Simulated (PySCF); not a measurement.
GaH₅S, neutral, multiplicity 1. Atoms are numbered in the order given.

```xyz
7

Ga    -0.9206    -0.0039     0.0000
H     -1.0784     0.7750     1.3592
H     -1.0784     0.7750    -1.3592
H     -1.0427    -1.5751     0.0000
S      1.7396     0.1083     0.0000
H      1.9517    -0.7935     0.9737
H      1.9517    -0.7935    -0.9737
```

Geometry: B3LYP-D3(BJ)/def2-TZVP.

Computed with PBE/def2-TZVPD (PySCF).

Isolated molecule, no solvent.

Computed frontier levels, gap, dipole moment and polarisability:
* **highest occupied level**: -6.68 eV
* **lowest empty level**: -1.49 eV
* **orbital gap**: 5.19 eV
* **dipole moment**: 3.10 D
* **quadrupole, principal values (traceless, Buckingham form, about the centre of nuclear charge)**: -4.80, -1.03, 5.83 D·Å
* **mean static polarisability**: 62.9 bohr³ (9.33 Å³)
* **polarisability, principal values**: 58.2, 58.6, 72.1 bohr³
